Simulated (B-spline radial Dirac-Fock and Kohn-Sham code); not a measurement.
Run log: Pu

ΔSCF core binding energies without Breit or QED terms, calculated with a radial atomic solver. Keys: rel is the Hamiltonian (dirac, or spin-free x2c and nr, where L3 and M5 stand for the whole 2p and 3d shells), method is hf or an exchange,correlation pair (spin-unpolarised, also for the hole states), nuc the nuclear model, radius_factor scales its radius, rmax is the box in bohr, h the logarithmic mesh step, order the B-spline order, points the quadrature points per cell, c_factor scales the speed of light, and damp, ndamp, maxit and tol steer the iteration. The run stops when the commutator error falls below 10·tol·max(1, Z/10), or the numerical noise floor, and the energy has settled to about 1e-8 Ha; the virial ratio is −V/T.

Input (task.json):

```json
{"items": [{"Z": 94, "q": 0, "cfg": [[1, 0, 2], [2, 0, 2], [2, 1, 6], [3, 0, 2], [3, 1, 6], [3, 2, 10], [4, 0, 2], [4, 1, 6], [4, 2, 10], [4, 3, 14], [5, 0, 2], [5, 1, 6], [5, 2, 10], [5, 3, 6], [6, 0, 2], [6, 1, 6], [7, 0, 2]], "A": 244, "rrms": 5.8948, "do": "settings", "holes": ["K", "L3", "M5"],
  "settings": [{"rel": "dirac", "method": "hf", "nuc": "fermi", "radius_factor": 1.0, "rmax": 80.0, "h": 0.3, "order": 8, "points": 10, "c_factor": 1.0, "maxit": 60, "damp": 0.5, "ndamp": 3, "tol": 1e-08}]}]}
```

Command: `python xray2_run.py task.json out`

Ground-state iterations:

```
iter   energy (Ha)        error
   1   -29643.18715671  4.00e+00
   2   -29650.42219389  5.17e-01
   3   -29655.28311847  1.48e-01
   4   -29655.75959277  6.32e-02
   5   -29655.84611735  2.27e-02
   6   -29655.85646230  7.70e-03
   7   -29655.85787549  3.49e-03
   8   -29655.85845450  1.94e-03
   9   -29655.85859287  2.03e-04
  10   -29655.85859576  4.31e-05
  11   -29655.85859592  1.20e-05
  12   -29655.85859593  7.74e-07
```

The ground state converged in 12 iterations, with total energy -29655.85860 Ha, virial ratio 1.80880 and highest orbital energy -5.14 eV. ΔSCF binding energies: K (1s) 122578.1 eV, L3 (2p3/2) 18121.4 eV, M5 (3d5/2) 3787.9 eV.
